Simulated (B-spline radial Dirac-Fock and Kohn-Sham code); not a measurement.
# Elastic scattering of 3 keV electrons by atomic protactinium

Model: relativistic (Dirac) partial waves in the static field of the Dirac-Fock atom with Furness-McCarthy exchange, without polarisation or absorption potentials. Program: an atomic code on a B-spline grid.

The run's input, task.json:

```json
{"items": [{
  "Z": 91,
  "q": 0,
  "cfg": [[1, 0, 2], [2, 0, 2], [2, 1, 6], [3, 0, 2], [3, 1, 6], [3, 2, 10], [4, 0, 2], [4, 1, 6], [4, 2, 10], [4, 3, 14], [5, 0, 2], [5, 1, 6], [5, 2, 10], [5, 3, 2], [6, 0, 2], [6, 1, 6], [6, 2, 1], [7, 0, 2]],
  "A": 231,
  "rrms": 5.6995,
  "do": "elastic",
  "energies": [[3000, 0]],
  "theta": [0, 1, 2, 3, 5, 7, 10, 15, 20, 25, 30, 40, 50, 60, 70, 80, 90, 100, 110, 120, 130, 140, 150, 160, 170, 180]
}]}
```

Launch: `python xray2_run.py task.json out`

| θ (°) | dσ/dΩ (a₀²/sr) | Sherman function |
| --- | --- | --- |
| 0 | 640 | 0.000 |
| 1 | 543 | 0.000 |
| 2 | 353 | 0.000 |
| 3 | 204 | 0.000 |
| 5 | 70.8 | 0.000 |
| 7 | 29.6 | 0.001 |
| 10 | 10.5 | 0.002 |
| 15 | 3.22 | 0.004 |
| 20 | 1.42 | -0.002 |
| 25 | 0.768 | -0.015 |
| 30 | 0.464 | -0.027 |
| 40 | 0.217 | -0.003 |
| 50 | 0.126 | 0.081 |
| 60 | 0.0755 | 0.108 |
| 70 | 0.0457 | -0.034 |
| 80 | 0.0360 | -0.239 |
| 90 | 0.0425 | -0.173 |
| 100 | 0.0516 | 0.007 |
| 110 | 0.0468 | 0.170 |
| 120 | 0.0251 | 0.370 |
| 130 | 0.00644 | 0.421 |
| 140 | 0.0246 | -0.335 |
| 150 | 0.101 | -0.173 |
| 160 | 0.219 | -0.088 |
| 170 | 0.329 | -0.038 |
| 180 | 0.374 | 0.000 |

Problem. What integrated cross sections go with this distribution?

Solution. The total elastic cross section is 9.13 a₀², the first transport cross section 0.925 a₀² and the second, weighted with (3/2) sin²θ, 0.979 a₀². The mean deflection is ⟨1 − cos θ⟩ = 0.101, and 4.2 % of the collisions scatter beyond 90°.

On this grid of angles the cross section has minima near 80°, 130°.

Values without a named source are computed, but for edge energies of neutral atoms, which are taken from tables.
